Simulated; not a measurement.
Species: C₄H₅N₂, SMILES `C1=NC[CH+]N=C1` (charge 1, multiplicity 1), formula C₄H₅N₂.

**Question.** How many basis functions does frozen-core CCSD(T)/cc-pVTZ // PBE0-D3(BJ)/def2-TZVP use, how many core orbitals are frozen, and how many electrons are correlated?

**Answer.** 250 basis functions and 6 frozen orbitals, which leaves 30 correlated electrons. Core time is of the order of minutes.
